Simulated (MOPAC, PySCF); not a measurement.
[Mo(CO)5], neutral singlet in the gas phase. 

Cartesian coordinates (Å):
```xyz
11

Mo     0.0860    -0.4592    -0.1817
O      1.7831     0.8908    -2.5545
C      1.1772     0.3755    -1.7104
O      2.7440    -0.6485     1.6152
C      1.7910    -0.6103     0.9554
O     -0.3988     2.3775     0.9867
C     -0.2175     1.3113     0.5466
O     -1.6373    -1.6747     2.2446
C     -1.0115    -1.2648     1.3583
O     -2.5948    -0.1303    -1.9250
C     -1.6239    -0.2769    -1.3078
```
Charge 0, multiplicity 1.

All levels are single points at this geometry (BP86-D3(BJ)/def2-SVP); Pople sets use spherical d functions. Orbital energies aren't observables, and empty levels follow the basis.

| level | HOMO (eV) | LUMO (eV) | gap (eV) | dipole (D) | vertical IE, Delta-SCF (eV) |
|---|---|---|---|---|---|
| PBE-D3(BJ)/def2-TZVP in PySCF | -6.22 | -4.21 | 2.00 | 2.46 | – |
| TPSSh-D3(BJ)/def2-TZVP in PySCF | -6.58 | -3.79 | 2.79 | 2.66 | – |
| B3LYP/6-311+G** (LANL2DZ on Mo) in PySCF | -7.08 | -3.68 | 3.40 | 2.65 | – |
| B3LYP/LANL2DZ in PySCF | -7.05 | -3.71 | 3.34 | 2.70 | – |
| BP86/6-31G* (LANL2DZ on Mo) in PySCF | -6.17 | -4.01 | 2.16 | 2.14 | – |
| M06-2X/6-31G* (LANL2DZ on Mo) in PySCF | -7.95 | -2.37 | 5.58 | 2.47 | – |
| PBE/6-31G* (LANL2DZ on Mo) in PySCF | -6.05 | -3.93 | 2.12 | 2.12 | 8.70 |
| PM6 in MOPAC | -8.79 | -0.01 | 8.78 | 4.18 | – |
| PM7 in MOPAC | -9.62 | -0.16 | 9.46 | 3.38 | – |
